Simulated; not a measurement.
Results of a calculation; reference values are marked as such.
All-electron atom: Rf XIV in [Rn] 5f5. Code: a radial shooting solver on a logarithmic mesh with Libxc functionals. Model: scalar-relativistic Kohn-Sham, r2SCAN, spin-polarised, spherical densities, finite nucleus; open shells are filled with parallel spins first (spin-orbit coupling, left out, can overturn this in heavy ions); meta-GGA in the generalised Kohn-Sham scheme; Fermi nuclear charge, rms radius 5.95 fm (estimated from 0.836 A^(1/3) + 0.57 fm).

Normalised radial functions P(r) = r R(r), r in bohr:

| r | 5d up | 6s up | 6s down |
|---|---|---|---|
| 0.0005558 | 0.0000 | 0.0898 | 0.0884 |
| 0.0008493 | 0.0000 | 0.1143 | 0.1125 |
| 0.001298 | 0.0001 | 0.1417 | 0.1394 |
| 0.001983 | 0.0003 | 0.1688 | 0.1660 |
| 0.00303 | 0.0010 | 0.1883 | 0.1852 |
| 0.00463 | 0.0030 | 0.1865 | 0.1835 |
| 0.007075 | 0.0089 | 0.1432 | 0.1408 |
| 0.01081 | 0.0253 | 0.0380 | 0.0373 |
| 0.01652 | 0.0683 | -0.1239 | -0.1219 |
| 0.02545 | 0.1706 | -0.2650 | -0.2606 |
| 0.03889 | 0.3578 | -0.2055 | -0.2021 |
| 0.05942 | 0.5743 | 0.1391 | 0.1368 |
| 0.0908 | 0.5369 | 0.3838 | 0.3775 |
| 0.1387 | -0.0994 | -0.0733 | -0.0723 |
| 0.212 | -0.8310 | -0.5211 | -0.5125 |
| 0.324 | -0.2641 | 0.3099 | 0.3052 |
| 0.495 | 1.1791 | 0.6011 | 0.5883 |
| 0.7564 | 1.2834 | -0.8267 | -0.8166 |
| 1.156 | 0.4153 | -1.1049 | -1.1090 |
| 1.78 | 0.0348 | -0.2738 | -0.2862 |
| 2.721 | 0.0005 | -0.0119 | -0.0131 |

5d up: eigenvalue -433.26 eV, 2 radial nodes at r = 0.132, 0.350 bohr, <r> = 0.662 bohr, 90 % of the charge inside 0.948 bohr. 6s up: eigenvalue -305.99 eV, 5 radial nodes at r = 0.0121, 0.0514, 0.133, 0.289, 0.604 bohr, <r> = 1.01 bohr, 90 % of the charge inside 1.41 bohr. 6s down: eigenvalue -302.09 eV, 5 radial nodes at r = 0.0121, 0.0514, 0.133, 0.289, 0.603 bohr, <r> = 1.02 bohr, 90 % of the charge inside 1.42 bohr.

Time and hardware: the calculation behind this took 0.25 s of wall time on one thread (processor not recorded).
